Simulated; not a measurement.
Ionisation ladder of plutonium, from Pu I to Pu XI. Each ion is in the ground configuration listed by NIST, and IE = E(next ion) - E(this ion). All-electron calculation, scalar-relativistic Kohn-Sham, SCAN, spin-unpolarised, spherical densities, finite nucleus; meta-GGA in the generalised Kohn-Sham scheme; Fermi nuclear charge, rms radius 5.8948 fm. Program: a radial shooting solver on a logarithmic mesh with Libxc functionals.

species  configuration  E (hartree)  IE, Delta-SCF (eV)  -e(HOMO) (eV)  HOMO  IE, NIST (eV)       kind  error (eV)
Pu I      [Rn] 5f6 7s2  -29553.5666               6.441          1.841    5f          6.026       exp.      +0.416
Pu II     [Rn] 5f6 7s1  -29553.3299              11.511          8.061    5f           11.5  semi-emp.      +0.011
Pu III        [Rn] 5f6  -29552.9068              21.523         15.090    5f           21.1  semi-emp.      +0.423
Pu IV         [Rn] 5f5  -29552.1159              35.415         28.159    5f           35.0  semi-emp.      +0.415
Pu V          [Rn] 5f4  -29550.8144              50.757         42.819    5f             49     theory      +1.757
Pu VI         [Rn] 5f3  -29548.9491              82.037         58.791    5f             80     theory      +2.037
Pu VII    [Hg] 5f3 6p5  -29545.9343              95.373         73.597    5f             95     theory      +0.373
Pu VIII   [Hg] 5f3 6p4  -29542.4294              109.37         88.898    5f            109     theory        +0.4
Pu IX     [Hg] 5f3 6p3  -29538.4101              124.00         104.50    5f            124     theory        0.0
Pu X      [Hg] 5f3 6p2  -29533.8530              130.29         120.48    5f            139     theory        -8.7
Pu XI     [Hg] 5f2 6p2  -29529.0649              150.42         140.19    5f            159     theory        -8.6

Reference values: NIST Atomic Spectra Database (exp. = measured, semi-emp. = semi-empirical, theory = theoretical value adopted there). The ionisation energy per charge of the ion left behind rises most, in proportion, at Pu VI ([Rn] 5f3), from 10.151 to 13.673 eV. Against the entries that are not theoretical the mean signed error is +2.5 % and the largest +6.9 %. Spin polarisation and multiplet splitting are left out, so open shells lie too high by an amount that depends on their filling. Spin-orbit splitting is averaged out at the scalar-relativistic level.

Beside tabulated values, note that spin-unpolarised runs miss the spin-polarisation part of the exchange energy of open shells, and scalar-relativistic runs lack spin-orbit coupling.

Timing: 12 timed runs behind this took 0.14 to 2.8 s of wall time each (median 0.15 s), on one thread (processor not recorded).
